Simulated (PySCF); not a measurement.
FH₅O₂Si₂. Atoms are numbered in the order given.

```xyz
10

O     -1.0832    -0.9298    -1.1525
Si    -0.3939     0.1263    -0.0939
O     -0.4978     1.6456    -0.7507
F     -1.2251     0.1674     1.3110
Si     1.7713    -0.6065     0.3640
H     -1.8874    -0.6451    -1.6060
H     -0.4591     2.3995    -0.1502
H      2.4111     0.3322     1.3331
H      1.7486    -1.9730     0.9593
H      2.5768    -0.6229    -0.8906
```
Charge 0, spin multiplicity 1.

The structure is a stationary point at B3LYP-D3(BJ)/def2-SVP. This is a generated structure with no PubChem entry under its InChIKey; it may be hypothetical. The values are those of a single conformer.

The numbers are results of B3LYP/def2-TZVP (PySCF), not measurements.

ESP charges are fitted to the potential on shells at 1.4 to 2.0 van der Waals radii. Atomic charges (e):

| atom | meta-Löwdin | IAO | Löwdin | ESP fit | Mulliken |
|---|---|---|---|---|---|
| O1 | -0.75 | -0.79 | -0.10 | -0.68 | -0.52 |
| Si2 | 1.34 | 1.45 | -0.20 | 0.89 | 0.79 |
| O3 | -0.76 | -0.81 | -0.11 | -0.70 | -0.52 |
| F4 | -0.52 | -0.55 | -0.02 | -0.34 | -0.33 |
| Si5 | 0.19 | 0.27 | 0.16 | 0.04 | 0.06 |
| H6 | 0.36 | 0.37 | 0.18 | 0.45 | 0.32 |
| H7 | 0.36 | 0.38 | 0.18 | 0.43 | 0.32 |
| H8 | -0.08 | -0.11 | -0.04 | -0.05 | -0.05 |
| H9 | -0.07 | -0.10 | -0.03 | -0.01 | -0.03 |
| H10 | -0.07 | -0.10 | -0.03 | -0.02 | -0.04 |

Computed Mayer and Wiberg (Löwdin basis) orders of the bonds:
| bond | Mayer | Wiberg |
|---|---|---|
| O1–Si2 | 1.22 | 1.70 |
| Si2–O3 | 1.17 | 1.66 |
| Si2–F4 | 1.05 | 1.65 |
| Si2–Si5 | 0.91 | 1.06 |
| O1–H6 | 0.87 | 1.01 |
| O3–H7 | 0.88 | 1.02 |
| Si5–H8 | 0.94 | 0.96 |
| Si5–H9 | 0.94 | 0.96 |
| Si5–H10 | 0.94 | 0.96 |
